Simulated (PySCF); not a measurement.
NO2, SMILES [O-]N=O, charge -1. Atoms are numbered in the order given.

```xyz
3

N      0.0000     0.0000    -0.4616
O      0.0000     1.0714     0.2019
O      0.0000    -1.0714     0.2019
```
Charge -1, spin multiplicity 1.

Geometry optimised at TPSSh-D3(BJ)/def2-TZVPD.

Calculation: PySCF with PBE0/def2-TZVPD.

Mulliken values depend strongly on the basis, most of all with diffuse functions as here. ESP charges are fitted to the potential on shells at 1.4 to 2.0 van der Waals radii. Atomic charges (e):

```json
[
 {"atom": "N1", "Mulliken": "-0.05", "IAO": "0.15", "ESP fit": "___", "meta-Löwdin": "0.15"},
 {"atom": "O2", "Mulliken": "-0.48", "IAO": "-0.57", "ESP fit": "___", "meta-Löwdin": "-0.57"},
 {"atom": "O3", "Mulliken": "-0.48", "IAO": "-0.57", "ESP fit": "___", "meta-Löwdin": "-0.57"}
]
```

### Question
Fill in the missing entries. (An estimate is asked for; the answer gives what the named calculation found.)

### Answer

- N1, ESP fit: -0.12
- O2, ESP fit: -0.44
- O3, ESP fit: -0.44
